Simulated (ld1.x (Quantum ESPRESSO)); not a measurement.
# chromium (Cr): TM pseudisation with PBEsol, scalar-relativistic reference atom.

ld1.x (Quantum ESPRESSO) 7.5 input, shortened:

```
&input
   title='Cr', zed=24., rel=1, dft='PBESOL', iswitch=3,
   config='[Ar] 3d5 4s1 4p0'
 /
 &inputp
   pseudotype=2, tm=.true., lloc=-2, rcloc=2.25,
   nlcc=.false.
 /
3
4S  1  0   1.00   0.00  2.85  2.85  0.0
4P  2  1   0.00   0.00  2.75  2.75  0.0
3D  3  2   5.00   0.00  1.85  1.85  0.0
 &test
   configts(1)='3d5 4s1 4p0'
 /
```

All-electron outer shells of the reference configuration (PBEsol, scalar-relativistic, ld1.x):

```json
{"shell": "3s", "level (eV)": "-73.77", "outermost node (bohr)": "0.36", "outermost maximum (bohr)": "0.78"}
{"shell": "3p", "level (eV)": "-45.34", "outermost node (bohr)": "0.33", "outermost maximum (bohr)": "0.80"}
{"shell": "4s", "level (eV)": "-4.02", "outermost node (bohr)": "1.12", "outermost maximum (bohr)": "2.74"}
{"shell": "3d", "level (eV)": "-2.93", "outermost node (bohr)": "–", "outermost maximum (bohr)": "0.84"}
{"shell": "4p", "level (eV)": "-0.95", "outermost node (bohr)": "1.25", "outermost maximum (bohr)": "3.89"}
```

Q: Does the generator finish with these settings?

A: Yes, a potential is produced and its reference levels are reproduced.

Q: Estimate the cutoffs (Ry, on a coarse ladder) from which the occupation-weighted sum of valence levels, in a spherical-Bessel basis at the reference potential, stays within 10 and 1 mRy of its value at 400 Ry.

A: 70 Ry and 90 Ry.

Q: Does the potential have ghost states?

A: No extra level below or beside the all-electron valence levels (s, p, d, f tested).

Q: Which valence shell sets the plane-wave cutoff?

A: 3d: its level needs 70 Ry to come within 1 mRy, against 12 Ry for 4s.

Q: Tests: 3d5 4s0 4p0; 3d4 4s0 4p0; 3d3 4s0 4p0; 3d4 4s1 4p0; 3d6 4s0 4p0; 3d5 4s0.5 4p0; 3d2 4s0 4p0. Which has the largest error in its energy relative to the reference configuration, and how large is it?

A: 3d2 4s0 4p0, with -816 meV (all-electron minus pseudo) on +101.91 eV.

Cost: the run behind this needed 2.5 s of wall time on one thread (processor not recorded).
